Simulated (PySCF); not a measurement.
**ZrCpMe3: computed shieldings and shifts**

ZrCpMe3, C8H14Zr, point group C1.

Geometry:
```json
{"atom": "Zr1", "x (Å)": "-0.001", "y (Å)": "0.003", "z (Å)": "-0.449"}
{"atom": "C2", "x (Å)": "0.674", "y (Å)": "-1.011", "z (Å)": "1.755"}
{"atom": "C3", "x (Å)": "-0.742", "y (Å)": "-0.995", "z (Å)": "1.744"}
{"atom": "C4", "x (Å)": "-1.157", "y (Å)": "0.359", "z (Å)": "1.759"}
{"atom": "C5", "x (Å)": "-0.002", "y (Å)": "1.175", "z (Å)": "1.781"}
{"atom": "C6", "x (Å)": "1.133", "y (Å)": "0.327", "z (Å)": "1.779"}
{"atom": "H7", "x (Å)": "1.302", "y (Å)": "-1.902", "z (Å)": "1.725"}
{"atom": "H8", "x (Å)": "-1.395", "y (Å)": "-1.865", "z (Å)": "1.728"}
{"atom": "H9", "x (Å)": "-2.187", "y (Å)": "0.716", "z (Å)": "1.740"}
{"atom": "H10", "x (Å)": "0.009", "y (Å)": "2.264", "z (Å)": "1.789"}
{"atom": "H11", "x (Å)": "2.175", "y (Å)": "0.646", "z (Å)": "1.790"}
{"atom": "C12", "x (Å)": "2.075", "y (Å)": "0.023", "z (Å)": "-1.261"}
{"atom": "H13", "x (Å)": "2.618", "y (Å)": "0.964", "z (Å)": "-1.064"}
{"atom": "H14", "x (Å)": "1.958", "y (Å)": "-0.061", "z (Å)": "-2.361"}
{"atom": "H15", "x (Å)": "2.725", "y (Å)": "-0.809", "z (Å)": "-0.938"}
{"atom": "C16", "x (Å)": "-1.024", "y (Å)": "1.804", "z (Å)": "-1.274"}
{"atom": "H17", "x (Å)": "-2.088", "y (Å)": "1.900", "z (Å)": "-0.995"}
{"atom": "H18", "x (Å)": "-0.983", "y (Å)": "1.686", "z (Å)": "-2.376"}
{"atom": "H19", "x (Å)": "-0.530", "y (Å)": "2.761", "z (Å)": "-1.031"}
{"atom": "C20", "x (Å)": "-1.041", "y (Å)": "-1.771", "z (Å)": "-1.315"}
{"atom": "H21", "x (Å)": "-2.111", "y (Å)": "-1.847", "z (Å)": "-1.056"}
{"atom": "H22", "x (Å)": "-0.571", "y (Å)": "-2.742", "z (Å)": "-1.077"}
{"atom": "H23", "x (Å)": "-0.980", "y (Å)": "-1.637", "z (Å)": "-2.414"}
```

GIAO calculations in PySCF 2.14 on the PBE0-D3(BJ)/def2-SVP structure: isolated species, scalar relativity only through the core potential, equivalent atoms averaged; basis pcSseg-1 (def2-TZVP on Zr).

Q: Give the isotropic shieldings (ppm) with B3LYP, PBE0.

A: 
```tsv
atoms	environment	B3LYP	PBE0
C2/C3/C4/C5/C6	carbon bonded to 2 C, Zr, H	63.9	69.9
C12/C16/C20	carbon bonded to Zr, 3 H	141.6	147.6
H7/H8/H9/H10/H11	hydrogen on a carbon bonded to 2 C, Zr	25.25	25.03
H13/H14/H15/H17/H18/H19/H21/H22/H23	hydrogen on a carbon bonded to Zr	31.03	30.93
HOMO–LUMO gap (eV)	–	5.74	6.20
```

Q: And the chemical shifts, against references computed in the same way?

A: 
```tsv
atoms	nucleus, reference	B3LYP	PBE0
C2/C3/C4/C5/C6	$^{13}$C, TMS	115.3	114.5
C12/C16/C20	$^{13}$C, TMS	37.6	36.8
H7/H8/H9/H10/H11	$^{1}$H, TMS	6.13	6.23
H13/H14/H15/H17/H18/H19/H21/H22/H23	$^{1}$H, TMS	0.36	0.33
```

Q: Which part of the shielding of C2/C3/C4/C5/C6 depends on the functional?

A: Diamagnetic: B3LYP 255, PBE0 255 ppm; paramagnetic: B3LYP -192, PBE0 -185 ppm. The diamagnetic part, set mainly by inner electrons, hardly moves; the paramagnetic part goes with low-lying magnetically allowed excitations and carries the spread.

Zr is described by an effective core potential, so it has no shielding of its own here; spin–orbit effects on the atoms bonded to it, which can be large, are absent, and the values of these neighbours are rough.

Wall-clock times with 23 atoms in the input: B3LYP/pcSseg-1 Zr:def2-TZVP NMR shielding, 67 s; PBE0/pcSseg-1 Zr:def2-TZVP NMR shielding, 88 s. They ran on one thread of Arm Neoverse V1. Each time covers all that its run computed. The hosts were shared with other jobs.
